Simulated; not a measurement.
Exchange energies: the exact (Fock) value of the Kohn-Sham orbitals and density-functional approximations, as 100 (|E| - |E exact|)/|E exact|, negative where the magnitude is too small. Species: Am+ [Rn] 5f7 7s1; Ar [Ar]; Rf4+ [Rn] 5f14; Ac3+ [Rn]; Eu [Xe] 4f7 6s2. Method: non-relativistic Kohn-Sham, exchange-only LDA, spin-polarised, spherical densities, point nucleus; computed with a radial shooting solver on a logarithmic mesh with Libxc functionals. Every spin shell is full or empty, so the densities are truly spherical. Functionals are evaluated on that one density, not self-consistently.

| functional | Am+ | Ar | Rf4+ | Ac3+ | Eu |
|---|---|---|---|---|---|
| exact (hartree) | -454.482 | -30.0524 | -526.927 | -407.764 | -230.132 |
| LDA | -3.51 | -7.58 | -3.35 | -3.67 | -4.19 |
| revPBE | -0.25 | -0.15 | -0.24 | -0.30 | -0.12 |
| RPBE | -0.22 | -0.02 | -0.22 | -0.27 | -0.08 |
| PW91 | +0.05 | -0.09 | +0.05 | 0.00 | +0.18 |
| PW86 | -0.44 | +0.45 | -0.46 | -0.47 | -0.13 |
| AM05 | -3.34 | -6.69 | -3.20 | -3.49 | -3.93 |
| B86b | 0.00 | +0.09 | -0.01 | -0.05 | +0.16 |
| EV93 | -0.55 | +0.98 | -0.55 | -0.59 | -0.27 |
| r2SCAN | -0.22 | +0.04 | -0.23 | -0.24 | -0.04 |
| Tao-Mo | -0.82 | -0.18 | -0.81 | -0.87 | -0.69 |
| MVS | +0.04 | -0.16 | +0.04 | +0.02 | +0.15 |

Run times: 5 timed runs behind this took 0.1 to 0.26 s of wall time each (median 0.24 s), on one thread (processor not recorded).
